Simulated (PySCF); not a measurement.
Predicted spectroscopic data

PySCF 2.14 calculation with NMR shieldings at PBE0/pcSseg-1/GIAO, spin–spin couplings from B3LYP/pcJ-1 (spin–dipole term left out of most H,H and C,H couplings) and structure optimised with GFN2-xTB; single conformer, relativity neglected, no solvent, fast rotation and ring inversion assumed for equivalent nuclei.

Shifts are taken against calculated references (same method and geometry level): $^{1}$H (σref 31.72) and $^{13}$C (σref 186.93) vs TMS. Multiplet labels drop J under 1 Hz and among equivalent protons, and merge close values. Unscaled 3J(H,H) run several per cent high. Where no couplings were computed, multiplicities follow the n + 1 count of equivalent neighbours, and m marks all less simple cases (inequivalent or close neighbours, rings, F or P nearby). One-bond C–F couplings are unscaled and too large by tens of Hz. Shifts are as computed. Against solution values, carbons near 30 ppm lie about +3 ppm off and those near 130 ppm about +5 ppm. Of 1211 compounds with measured shifts, 218 miss one by over three times the rms of a fit or turn the order of signals round; such compounds aren't used in these exercises.

Compound 1 (C6H5F). $^{1}$H NMR (500 MHz, computed): δ 6.23 (ddd, J = 6.8, 2.4, 1.2 Hz, 1H), 6.04 (ddd, J = 6.8, 4.8, 2.8 Hz, 1H), 4.21 (d, J = 2.2 Hz, 2H), 1.36 (d of quint, J = 12.1, 2.4 Hz, 1H). $^{13}$C{$^{1}$H} NMR (computed): δ 139.1 (d, J = 6.0 Hz), 137.4 (d, J = 23.4 Hz), 89.0 (d, J = 310.7 Hz), 55.3 (d, J = 10.7 Hz), 25.0 (d, J = 8.3 Hz). Structure: `F[C@@]12C=C[C@H]3[C@@H]1[C@H]32`.

Compound 2 (C8H14N2). $^{1}$H NMR (500 MHz, computed): δ 7.19 (s, 1H), 3.92 (s, 3H), 2.93 (sept, 1H), 2.27 (s, 3H), 1.34 (d, 6H). $^{13}$C{$^{1}$H} NMR (computed): δ 146.5 (C), 143.0 (CH), 118.0 (C), 38.5 (CH3), 30.7 (CH), 22.6 (CH3), 13.0 (CH3). Structure: `Cn1ncc(C)c1C(C)C`.

Wall time of the runs: PBE0/pcSseg-1 NMR shielding (2 runs, 12 to 24 atoms), 47 to 84 s each; B3LYP/pcJ-1 indirect spin-spin coupling (12 atoms), 99 s. They ran on one thread of Intel Xeon at 2.5 GHz (where recorded). The times give a sense of scale, and aren't a controlled comparison. Some hosts were shared, so the times are rough.
